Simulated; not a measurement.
Results of a calculation; reference values are marked as such.
K4+, 15 electrons, occupied as [Ne] 3s1.5 3p3 3d0.5 (fractional occupations, a model configuration). Code: a radial shooting solver on a logarithmic mesh with Libxc functionals. Model: non-relativistic Kohn-Sham, TPSS, spin-polarised, spherical densities, point nucleus; open shells are filled with parallel spins first; meta-GGA in the generalised Kohn-Sham scheme.

Local quantities along the radius. ELF = 1/(1 + alpha^2) is the electron localisation function; alpha = (tau - tau_W)/tau_unif compares the Pauli kinetic energy density with that of the uniform gas (summed over spins); 4 pi r^2 rho is in e/bohr.

| r (bohr) | ELF | alpha | 4 pi r^2 rho |
|---|---|---|---|
| 0.005434 | 1.000 | 0.01309 | 1.371 |
| 0.006908 | 1.000 | 0.01412 | 2.095 |
| 0.008781 | 1.000 | 0.01555 | 3.153 |
| 0.01116 | 1.000 | 0.01758 | 4.655 |
| 0.01419 | 1.000 | 0.02057 | 6.707 |
| 0.01804 | 0.999 | 0.02513 | 9.371 |
| 0.02293 | 0.999 | 0.03244 | 12.59 |
| 0.02916 | 0.998 | 0.04491 | 16.11 |
| 0.03706 | 0.995 | 0.06787 | 19.37 |
| 0.04712 | 0.987 | 0.1141 | 21.62 |
| 0.0599 | 0.955 | 0.2164 | 22.06 |
| 0.07614 | 0.826 | 0.4585 | 20.48 |
| 0.0968 | 0.505 | 0.9892 | 17.73 |
| 0.1231 | 0.265 | 1.665 | 15.73 |
| 0.1564 | 0.291 | 1.560 | 16.33 |
| 0.1989 | 0.550 | 0.9052 | 19.46 |
| 0.2528 | 0.782 | 0.5287 | 22.34 |
| 0.3214 | 0.856 | 0.4109 | 21.43 |
| 0.4086 | 0.810 | 0.4839 | 16.01 |
| 0.5194 | 0.462 | 1.079 | 9.231 |
| 0.6603 | 0.144 | 2.435 | 5.219 |
| 0.8394 | 0.388 | 1.256 | 4.770 |
| 1.067 | 0.805 | 0.4926 | 5.059 |
| 1.356 | 0.849 | 0.4222 | 3.868 |
| 1.724 | 0.710 | 0.6395 | 1.881 |
| 2.192 | 0.298 | 1.533 | 0.5402 |
| 2.787 | 0.030 | 5.692 | 0.09034 |
| 3.543 | 0.001 | 31.90 | 0.008315 |
| 4.504 | 0.000 | 248.2 | 0.0003979 |

On this mesh the ELF has minima near r = 0.14, 0.66 bohr, which separate the shells, and maxima near 0.32 (0.86), 1.2 (0.85).

The run behind this took 0.17 s of wall time on one thread of Arm Neoverse N1. The host was shared with other jobs.
